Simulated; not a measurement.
Program: an electronic-structure code.

input.yaml

```yaml
accuracy: low
crystal:
  lattice:
    - [6.62, 0.0, 0.0]
    - [-4.965, 8.599632, 0.0]
    - [0.0, 0.0, 5.27614]
  atoms:
    - { symbol: Sc, position: [-0.0101918, 0.00957666, -0.00376677] }
    - { symbol: Sc, position: [0.17285197, 0.23084661, 0.55435708] }
    - { symbol: Sc, position: [-0.00175689, 0.35526258, 0.03951871] }
    - { symbol: Sc, position: [0.14502839, 0.56265957, 0.52443168] }
    - { symbol: Sc, position: [-0.07480895, 0.65626451, 0.01046566] }
    - { symbol: Sc, position: [0.1715417, 0.88411754, 0.51312603] }
    - { symbol: Sc, position: [0.4756925, -0.01358391, -0.02856052] }
    - { symbol: Sc, position: [0.68930092, 0.24701113, 0.53310575] }
    - { symbol: Sc, position: [0.48609057, 0.31880695, -0.01443019] }
    - { symbol: Sc, position: [0.62477925, 0.53462656, 0.50487877] }
    - { symbol: Sc, position: [0.50469007, 0.67450951, -0.0065314] }
    - { symbol: Sc, position: [0.66717745, 0.89193117, 0.47188786] }
    - { symbol: C, position: [0.50865832, 0.00588149, 0.36816592] }
basis:
  ecutwfc: 420.0
kpoints:
  mp_grid: { grid: [2, 1, 2] }
hamiltonian:
  xc: pbe
  dispersion: d3bj
scf:
  occupations: { method: fermi_dirac, width: 0.15 }
  lower_state_search: "off"
  max_iter: 96
md:
  timestep: 1
  n_steps: 25
  ensemble: nvt_langevin
  temperature: 1680.0
  initial_velocities: maxwell_boltzmann
  seed: 727306
  friction: 0.02
  pressure: 1.0
```

Run as:

```bash
$ dft run input.yaml --threads 1 --pin off --max-ram 3072MiB --backend cpu --events-out ev --progress --plain --runs-dir out
```

Problem. What does the program answer?

Solution. The program refused the input.

```
Error: invalid value for `md.pressure`: only applies to ensemble: npt_langevin — drop it or switch ensemble
```

The PBE-D3(BJ) dynamics run behind this (13 atoms in its input) lasted 0.03 s of wall time on one thread of Arm Neoverse V1. The host was shared, so the time is rough. The program was a development build.
